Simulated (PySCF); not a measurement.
C4H4N2O.
Z-matrix (Å and degrees, GFN2-xTB geometry), rows numbered from 1:
```
O 
C   1  1.1953
N   2  1.3773  1  124.52
C   3  1.3831  2  127.49  1   180.00
C   4  1.3555  3  106.10  2  -179.96
N   5  1.3720  4  110.20  3    -0.02
C   6  1.2882  5  106.22  4     0.02
H   2  1.1050  1  123.83  3  -179.96
H   4  1.0703  3  121.84  2     0.05
H   5  1.0711  4  129.26  3  -179.98
H   7  1.0713  3  121.93  2    -0.07
```

The calculation used PBE0/def2-SVPD in PySCF (dipole) on a GFN2-xTB geometry, gas phase.

Masses are those of the commonest isotopes; rigid-rotor values at the optimised geometry. The values belong to one conformer with, in the numbering `[O:1]=[CH:2][n:3]1[cH:4][cH:5][n:6][cH:7]1`, O1–C2–N3–C4 180°.

Q: Give the principal moments of inertia and the rotational constants in cm⁻¹.

A: Ia = 59.27, Ib = 231.84, Ic = 291.11 u·Å²; 505379 MHz·u·Å²/I gives 8527, 2180 and 1736 MHz, that is A = 0.28442, B = 0.07271, C = 0.05791 cm⁻¹.

Q: What kind of rotor is it?

A: An asymmetric top: κ = (2 × 2180 − 8527 − 1736)/(8527 − 1736) = -0.87.

Q: What does the inertial defect say?

A: Planar: Δ = Ic − Ia − Ib = 0.00 u·Å². For a rigid frame Δ = −2 Σ m c², so it vanishes when all atoms lie in the ab plane; here none is more than 0.01 Å from it.

Q: Give the coordinates in the principal-axis frame, origin at the centre of mass.

A: The sense of each axis is arbitrary; atoms in the order of the calculation.
```csv
atom,mass (u),a (Å),b (Å),c (Å)
O1,15.995,-2.447,-0.352,0.000
C2,12.000,-1.597,0.488,0.000
N3,14.003,-0.244,0.229,0.000
C4,12.000,0.789,1.149,0.000
C5,12.000,1.935,0.426,0.000
N6,14.003,1.650,-0.916,0.000
C7,12.000,0.365,-1.010,0.000
H8,1.008,-1.805,1.573,0.000
H9,1.008,0.606,2.203,0.000
H10,1.008,2.951,0.766,0.000
H11,1.008,-0.201,-1.920,0.001
```

Q: Where do the levels up to J = 2 lie, in MHz?

A: Above 0(0,0):
J = 1: 1(0,1) 3916, 1(1,1) 10263, 1(1,0) 10706
J = 2: 2(0,2) 11725, 2(1,2) 17651, 2(1,1) 18982, 2(2,1) 38022, 2(2,0) 38045

Q: Predict some low-J microwave lines.

A: The dipole components are |μa| = 0.21 D, |μb| = 3.09 D, |μc| = 0.00 D; the mirror of this Cs structure is the ab plane, so μc vanishes by symmetry and there are no c-type lines. Intensities carry the squares of the components, which stand as 0.00 : 1.00 (a : b). Some of the stronger lines:

```
type  branch         J(Ka,Kc)    MHz  lower level (cm⁻¹)
   b       R  3(0,3) ← 2(1,2)   5733               0.589
   b       Q  1(1,0) ← 1(0,1)   6791               0.131
   b       R  5(0,5) ← 4(1,4)  14520               1.449
   b       R  3(1,3) ← 2(0,2)  16994               0.391
   b       Q  5(2,3) ← 5(1,4)  17243               2.284
   b       Q  3(2,1) ← 3(1,2)  18501               1.047
   b       Q  2(2,0) ← 2(1,1)  19063               0.633
   b       R  5(1,5) ← 4(0,4)  23005               1.295
   b       R  2(2,1) ← 1(1,0)  27316               0.357
   b       R  3(2,1) ← 2(1,2)  32231               0.589
   b       Q  3(3,1) ← 3(2,2)  32857               1.660
   b       Q  5(3,3) ← 5(2,4)  33037               2.833
   b       R  3(3,1) ← 2(2,0)  44582               1.269
   b       R  3(3,0) ← 2(2,1)  44605               1.268
   b       Q  4(4,1) ← 4(3,2)  45941               3.280
   b       R  4(3,2) ← 3(2,1)  48451               1.664
   b       Q  5(5,0) ← 5(4,1)  59071               5.467
   b       R  4(4,0) ← 3(3,1)  61648               2.756
   b       R  5(5,1) ← 4(4,0)  78701               4.812
```

Q: Estimate the classical rotational partition function at 10 K, 25 K and 50 K.

A: Point group Cs, symmetry number σ = 1; q = (√π/σ)·√((kT/h)³/(ABC)), k/h = 20836.6 MHz/K: 938 at 10 K, 3710 at 25 K, 10500 at 50 K.

No GFN2-xTB frequencies stand behind this structure, so it isn't proved a minimum. Zero-point vibration and centrifugal distortion are left out. Quadrupole hyperfine structure (14N) is left out.

Cost: the TDDFT PBE0/def2-SVPD run behind this (11 atoms in its input) needed 21 s on one thread of Arm Neoverse V2, with a peak memory of 0.74 GiB. The host was shared with other jobs, which can slow a run.
